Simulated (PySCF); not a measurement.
## Finite-field polarisability of Rn+ (radon, charge +1)

[Xe] 4f14 5d10 6s2 6p5, 2P determinant. Calculation: PySCF 2.14, in x2c-TZVPPall with one added diffuse shell each of s, p, d, f type (12s8p7d4f, 99 functions); the spin-free X2C one-electron Hamiltonian (Gaussian nucleus). Frozen: [Xe] 4f14 5d10. Energy changes in a uniform field (μhartree):

```json
{"axis": "x", "F (au)": "0.0031", "HF": "-98.139", "MP2": "-99.370", "CCSD": "-99.305", "CCSD(T)": "-99.430"}
{"axis": "x", "F (au)": "0.0062", "HF": "-392.631", "MP2": "-397.560", "CCSD": "-397.300", "CCSD(T)": "-397.801"}
{"axis": "y", "F (au)": "0.003", "HF": "-99.653", "MP2": "-100.912", "CCSD": "-100.633", "CCSD(T)": "-100.853"}
{"axis": "y", "F (au)": "0.006", "HF": "-398.715", "MP2": "-403.760", "CCSD": "-402.641", "CCSD(T)": "-403.526"}
```

By symmetry the remaining axis equals y.

Problem. Derive α along x at CCSD(T) from the two fields.

Solution. With ΔE = −αF²/2 − γF⁴/24, α = −(16 ΔE(F) − ΔE(2F))/(6F²) = 20.69 bohr³.

Problem. And the mean polarisability at each level?

Solution. The components xx, yy, zz at CCSD(T) are 20.69, 22.41, 22.41, the third axis being equal by symmetry to one of the two computed. Means: HF 21.57, MP2 21.84, CCSD 21.80, CCSD(T) 21.84 bohr³.

Spin-orbit coupling, absent here, splits the open shell strongly.
